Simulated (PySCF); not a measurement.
Compound: VOF3 (singlet state).
Geometry (PBE0-D3(BJ)/def2-TZVP, Å), atoms numbered from 1 in this order:
```
atom  x, y, z in Å
O1     0.1718   -0.2377    1.5254
V2     0.0092   -0.0090    0.0101
F3    -0.6016    1.5706   -0.2394
F4     1.5415   -0.1861   -0.7318
F5    -1.0874   -1.1717   -0.6022
```

Computed with PySCF at wB97X-D/pcSseg-2, non-relativistic, on one gas-phase PBE0-D3(BJ)/def2-TZVP geometry that isn't relaxed in the solvent. The solvent is an IEF-PCM continuum (Bondi radii, 1.10 Å for H, scaled by 1.2). Only the electrostatic response of the medium enters.

Gas phase at wB97X-D/pcSseg-2: HOMO -13.45 eV, LUMO -2.25 eV, dipole 0.24 D.

Problem. What does the continuum do to the energy, the frontier levels and the dipole at wB97X-D/pcSseg-2 in chloroform?

Solution. 
```
   solvent      ε  E(solvent) − E(gas) (kJ/mol)  polarisation term (kJ/mol)  distortion of the solute (kJ/mol)  HOMO (eV)  LUMO (eV)  dipole (D)
chloroform  4.711                         -7.93                       -8.24                               0.31     -13.30      -2.09        0.28
```

The polarisation term is half the interaction of the solute with the surface charges that it induces; the rest is the cost of distorting the solute's density. The sum is the electrostatic part of solvation alone.

The run took 63 s wall, 1.8 min CPU on 2 threads, Intel Xeon at 2.50 GHz (x86_64) (shared host), and the process peaked at 1.3 GiB of memory. This is the whole shielding run at wB97X-D/pcSseg-2 in chloroform, SCF included.

Note: wB97X-D ran without an empirical dispersion term, which enters the total energy and its gradient alone.
